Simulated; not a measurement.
Cost and result for the atomization energy of C$_{2}$H$_{8}$O$_{2}$Si (`CO[SiH2]CO`) (13 atoms, 12 bonds).

```tsv
atom	x (Å)	y (Å)	z (Å)
C1	1.300	-1.442	-0.166
O2	1.247	-0.041	-0.311
Si3	-0.094	0.746	-0.865
C4	-1.376	0.754	0.513
O5	-0.818	1.232	1.732
H6	2.315	-1.718	0.127
H7	1.059	-1.952	-1.106
H8	0.609	-1.799	0.607
H9	-0.639	0.063	-2.075
H10	0.357	2.121	-1.183
H11	-2.204	1.422	0.254
H12	-1.819	-0.245	0.644
H13	0.062	0.857	1.830
```

Total charge 0; spin multiplicity 1. Geometry: relaxed with PBE0-D4/def2-TZVP. It is one conformer, not always the lowest. Program: an electronic-structure code. All runs use 4 threads of an Arm Neoverse V2 on a shared host. Times are those of one run each, without the atoms' runs, and a repeat can differ threefold. Electronic energies, without spin–orbit coupling; frozen cores. CCSD(T)/CBS adds CCSD(T) − MP2 in def2-TZVPP to the MP2 limit, and its time is that of the two runs behind it. T1 = 0.011.

CCSD(T)/CBS is a level of theory with its own doubt, some kJ/mol a heavy atom from the limit and from the frozen cores, so smaller differences don't rank the functionals.

| level | functions | wall time |
| --- | --- | --- |
| LDA (SPW92)/def2-TZVPP | 278 | 1.2 s |
| BLYP-D4/def2-TZVPP | 278 | 2.1 s |
| PBE-D4/def2-TZVPP (with forces) | 278 | 2.4 s |
| PBE0-D4/def2-TZVPP | 278 | 2.7 s |
| CAM-B3LYP-D4/def2-TZVPP | 278 | 3.2 s |
| B2PLYP/def2-TZVPP | 278 | 4.8 s |
| PBE-QIDH/def2-TZVPP | 278 | 5.5 s |
| CCSD(T)/def2-SVP | 114 | 6 s |
| ωB97X-V/def2-TZVPP | 278 | 7 s |
| ωB97M-V/def2-TZVPP (with forces) | 278 | 11 s |
| MP2/def2-QZVPP | 538 | 23 s |
| CCSD(T)/def2-TZVPP | 278 | 3.2 min |
| CCSD(T)/CBS(def2) | – | 3.6 min |

**Question.** What atomization energy does each give, and how far from CCSD(T)/CBS? (Best estimate.)

**Answer.** The calculation gave: 
```csv
level,atomization (kcal/mol),difference from CCSD(T)/CBS,per bond
LDA (SPW92)/def2-TZVPP,1301.4,160.0,13.3
BLYP-D4/def2-TZVPP,1135.9,-5.5,-0.5
PBE-D4/def2-TZVPP (with forces),1154.2,12.8,1.1
PBE0-D4/def2-TZVPP,1134.1,-7.3,-0.6
CAM-B3LYP-D4/def2-TZVPP,1144.9,3.5,0.3
B2PLYP/def2-TZVPP,1126.2,-15.2,-1.3
PBE-QIDH/def2-TZVPP,1127.0,-14.4,-1.2
CCSD(T)/def2-SVP,1071.7,-69.7,-5.8
ωB97X-V/def2-TZVPP,1142.2,0.8,0.1
ωB97M-V/def2-TZVPP (with forces),1142.1,0.7,0.1
MP2/def2-QZVPP,1144.2,2.8,0.2
CCSD(T)/def2-TZVPP,1111.3,-30.1,-2.5
CCSD(T)/CBS(def2),1141.4,0.0,0.0
```

The D4 term adds +9.1 kcal/mol with B3LYP and +4.8 kcal/mol with PBE0; it sums over pairs of atoms, weighted by their polarisabilities, and B3LYP, whose exchange is more repulsive, gets the larger term. From r2SCAN to r2SCAN0 (25 % exact exchange), in def2-TZVPP and without D4, the atomization energy moves by −17.9 kcal/mol: exact exchange takes away binding that semilocal exchange gives to molecules. Leaving LDA and LC-ωPBE aside and taking each functional with its dispersion term where it has one, the values, not all of them listed here, spread over 49.1 kcal/mol, from BHLYP-D4 to PBE-D4. LDA lies +152.9 kcal/mol from PBE without D4, its usual overbinding.

B3LYP here is the variant with VWN-RPA as its local correlation; programs differ in this.
